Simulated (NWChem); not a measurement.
|  | SMILES | formula | geometry optimised at |
|---|---|---|---|
| A | O=[Si]=O | SiO2 | PBE0/def2-SVP |
| B | C=NC | C2H5N | PBE0/def2-SVP |
| C | C[Si](Cl)(Cl)Cl | CH3Cl3Si | PBE0/def2-SVP |
| D | FC(Br)Br | CHBr2F | PBE0/def2-SVP |

Problem. Rank by dipole moment, lowest first, as NWChem gives it at M06-2X/def2-TZVPD.

Solution. A (0.00 D), D (1.16 D), B (1.55 D), C (2.04 D)
